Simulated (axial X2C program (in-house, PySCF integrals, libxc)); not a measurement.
**Curves of SPaS from open-shell CI on f(δφ)0 s1 f(π)0**

Calculated with an in-house all-electron X2C program for linear molecules (integrals from PySCF): two-component X2C with atomic mean-field Coulomb and Gaunt terms, basis S dyall-v2z, Pa dyall-v2z (cores contracted in-house). Orbitals come from Hartree–Fock averaged over the configuration Pa f(δφ)0 s1 f(π)0; CI then distributes these electrons over the f(δφ), s, f(π) shells of Pa.

Scan along the symmetric stretch (R is each bond); masses S 31.972 u, Pa 231.036 u, S 31.972 u. Energies in cm⁻¹ from the lowest point; levels are followed by energy order within each Ω. Lowest level at 2.341 Å: 100% s1.

| R (Å) | (1)Ω=1/2 | (1)Ω=5/2 | (1)Ω=7/2 | (2)Ω=5/2 |
| --- | --- | --- | --- | --- |
| 2.177 | 7183 | 30896 | 34621 | 33682 |
| 2.259 | 1622 | 20340 | 24028 | 24104 |
| 2.341 | 0 | 13991 | 17739 | 18656 |
| 2.435 | 1867 | 11036 | 14873 | 16515 |
| 2.528 | 6634 | 11747 | 15672 | 17827 |
| 2.634 | 14539 | 15924 | 19948 | 22511 |
| 2.762 | 26231 | 24776 | 28947 | 31869 |

(1) Fit the curves (1)Ω=1/2, (1)Ω=5/2, (1)Ω=7/2 near their minima.

Dynamic correlation is missing, so gaps between terms are too wide and other configurations may lie lower; the lowest level listed is that of this model, not necessarily the ground state. At most 6 roots were kept for each Ω > 0 (twice that for Ω = 0) within 3.5 eV of the lowest, so higher up levels can be missing between those listed; levels with Ω > 0 are doubly degenerate and listed once, Ω = 0 levels singly. States that fill the shells left empty in the average are placed too high. The molecule was held linear; bending was not examined.

## Answers

(1) From the open-shell CI curves, Te from the lowest:

```csv
level,Te (cm⁻¹),Re (Å),ωe (cm⁻¹)
(1)Ω=1/2,0,2.340,490.1
(1)Ω=5/2,10914,2.460,450.7
(1)Ω=7/2,14775,2.458,451.8
```

Without dynamic correlation distances can be off by several hundredths of an Å (long for ionic bonds, short for multiple bonds) and the wavenumbers are rough.

Run times: 9 timed runs behind this (inputs of 3 atoms) took 3 to 67 s of wall time each (median 3.5 s), on one thread of Intel Xeon Platinum 8375C (Ice Lake). The hosts were shared with other jobs.
